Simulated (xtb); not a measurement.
xtb input (GFN-FF):

```bash
xtb mol.xyz --gfnff --opt tight --chrg 1 --uhf 1
```
mol.xyz:
```
8

C     -0.00057125    -0.00152538     0.99189986
C      0.00057125     0.00152538    -0.99189986
H      1.07530683     0.00252215     1.13366731
H     -0.54232627     0.92793247     1.13415883
H     -0.53493815    -0.93568192     1.13129715
H      0.53493815     0.93568192    -1.13129715
H     -1.07530683    -0.00252215    -1.13366731
H      0.54232627    -0.92793247    -1.13415883
```

Output:

```
           -------------------------------------------------
          |                Calculation Setup                |
           -------------------------------------------------

          ==================== Thresholds ====================
          CN  :   150.00000
          rep :   500.00000
          disp:  2500.00000
          HB1 :   250.00000
          HB2 :   450.00000

          Pauling EN used:
          Z : 1  EN :  2.20
          Z : 6  EN :  2.55
          electric field strengths (au): 0.000

           -------------------------------------------------
          |           Force Field Initialization            |
           -------------------------------------------------

          distances ...
          ----------------------------------------
          generating topology and atomic info file ...
          pair mat ...
          computing topology distances matrix with Floyd-Warshall algo ...
          making topology EEQ charges ...
          #fragments for EEQ constrain: 2
          ----------------------------------------
          generating topology and atomic info file ...
          pair mat ...
          computing topology distances matrix with Floyd-Warshall algo ...
          making topology EEQ charges ...
          rings ...
          # BATM   0
          # H in HB   6
          doing iterative Hueckel for 2 subsystem(s) ...

  atom   neighbors  erfCN metchar sp-hybrid imet pi  qest     coordinates
    1  C       3    3.18   0.00         2    0    0  -0.028   -0.001080   -0.002883    1.874419
    2  C       3    3.18   0.00         2    0    0  -0.083    0.001080    0.002883   -1.874419
    3  H       1    0.97   0.00         0    0    0   0.343    2.032035    0.004766    2.142321
    4  H       1    0.97   0.00         0    0    0   0.343   -1.024848    1.753538    2.143250
    5  H       1    0.97   0.00         0    0    0   0.343   -1.010887   -1.768183    2.137842
    6  H       1    0.97   0.00         0    0    0   0.028    1.010887    1.768183   -2.137842
    7  H       1    0.97   0.00         0    0    0   0.028   -2.032035   -0.004766   -2.142321
    8  H       1    0.97   0.00         0    0    0   0.028    1.024848   -1.753538   -2.143250

          #atoms :   8
          #bonds :   6
          #angl  :   6
          #tors  :   0
          #nmol  :   2
          #optfrag :   2
           -------------------------------------------------
          |                   G F N - F F                   |
          |          A general generic force-field          |
          |                  Version 1.0.3                  |
           -------------------------------------------------
          Number of HB bonds (bound hydrogen)     0
          Number of HB bonds (unbound hydrogen)   36
[...]
 total power (kW/mol):        -3.5082658 (step)********** (real)
------------------------------------------------------------------------

 ANCopt (total)                0 d,  0 h,  0 min,  0.002 sec
 optimizer setup                ...        0 min,  0.000 sec (  2.569%)
 model hessian                  ...        0 min,  0.000 sec (  5.421%)
 ANC generation                 ...        0 min,  0.000 sec (  7.118%)
 coordinate transformation      ...        0 min,  0.000 sec (  1.683%)
 single point calculation       ...        0 min,  0.001 sec ( 30.452%)
 optimization log               ...        0 min,  0.000 sec ( 15.138%)
 hessian update                 ...        0 min,  0.000 sec (  1.621%)
 rational function              ...        0 min,  0.000 sec ( 19.830%)

================
 final structure:
================
8
 xtb: 6.7.1 (edcfbbe)
C           -0.00096266366431       -0.00258086239965        1.67671400737959
C            0.00090056014775        0.00240359729622       -1.56325288362533
H            1.07932890350983        0.00171517083667        1.66510756577701
H           -0.54482031294971        0.93087731081486        1.66580435978677
H           -0.53738825348789       -0.94026835856180        1.66279414898221
H            0.52596746556562        0.92030296466315       -1.70067490935788
H           -1.05625277007232       -0.00157261095234       -1.70300375655277
H            0.53322707095495       -0.91087721168791       -1.70348853236661

 Bond Distances (Angstroems)
 ---------------------------
C1-H3=1.0804         C1-H4=1.0804         C1-H5=1.0804         C2-H6=1.0664         C2-H7=1.0664         C2-H8=1.0664
H3-C1=1.0804         H4-C1=1.0804         H5-C1=1.0804         H6-C2=1.0664         H7-C2=1.0664         H8-C2=1.0664
 C  H  Rav=1.0734 sigma=0.0070  Rmin=1.0664  Rmax=1.0804     6

 selected bond angles (degree)
 --------------------
H4-C1-H3=119.99                H5-C1-H3=119.99                H5-C1-H4=119.99                H7-C2-H6=118.32
H8-C2-H6=118.32                H8-C2-H7=118.32

 selected dihedral angles (degree)
 ---------------------------------

           -------------------------------------------------
          |                Final Singlepoint                |
           -------------------------------------------------
         :::::::::::::::::::::::::::::::::::::::::::::::::::::
         ::                     SUMMARY                     ::
         :::::::::::::::::::::::::::::::::::::::::::::::::::::
         :: total energy               0.434511947289 Eh    ::
         :: gradient norm              0.000087221198 Eh/a0 ::
         ::.................................................::
         :: bond energy               -1.061895408547 Eh    ::
         :: angle energy               0.000091895827 Eh    ::
         :: torsion energy             0.000000000000 Eh    ::
         :: repulsion energy           0.042644910519 Eh    ::
         :: electrostat energy         1.455025164555 Eh    ::
         :: dispersion energy         -0.001354611968 Eh    ::
         :: HB energy                 -0.000000003098 Eh    ::
         :: XB energy                  0.000000000000 Eh    ::
         :: bonded atm energy          0.000000000000 Eh    ::
         :: external energy            0.000000000000 Eh    ::
         :: add. restraining           0.000000000000 Eh    ::
         :: total charge               1.000000000000 e     ::
         :::::::::::::::::::::::::::::::::::::::::::::::::::::

           -------------------------------------------------
          |                Property Printout                |
           -------------------------------------------------

molecular dipole:
                 x           y           z       tot (Debye)
 q only:       -0.002      -0.005       3.110       7.906
           -------------------------------------------------
          |                Geometry Summary                 |
           -------------------------------------------------

      molecular mass/u    :       30.0691163
   center of mass at/Å    :       -0.0000227      -0.0000649       0.0415173
  moments of inertia/u·Å² :        0.6908901E+01   0.8366258E+02   0.8366266E+02
rotational constants/cm⁻¹ :        0.2439988E+01   0.2014955E+00   0.2014953E+00

 * 6 selected distances

     #   Z          #   Z                                           value/Å
     1   6 C        3   1 H                                       1.0803626
     1   6 C        4   1 H                                       1.0803909 (max)
     1   6 C        5   1 H                                       1.0803723
     2   6 C        6   1 H                                       1.0663581
     2   6 C        7   1 H                                       1.0663581 (min)
     2   6 C        8   1 H                                       1.0663581

 * 1 distinct bonds (by element types)

   Z      Z             #   av. dist./Å        max./Å        min./Å
   1 H    6 C           6     1.0733667     1.0803909     1.0663581

optimized geometry written to: xtbopt.xyz

           -------------------------------------------------
          | TOTAL ENERGY                0.434511947289 Eh   |
          | GRADIENT NORM               0.000087221198 Eh/α |
           -------------------------------------------------
########################################################################
[WARNING] Runtime exception occurred
-1- gfnff_setup: Could not read topology file.
########################################################################
Note: The following floating-point exceptions are signalling: IEEE_UNDERFLOW_FLAG IEEE_DENORMAL
normal termination of xtb

------------------------------------------------------------------------
------------------------------------------------------------------------
 total:
 SCF:
 ANC optimizer:
```
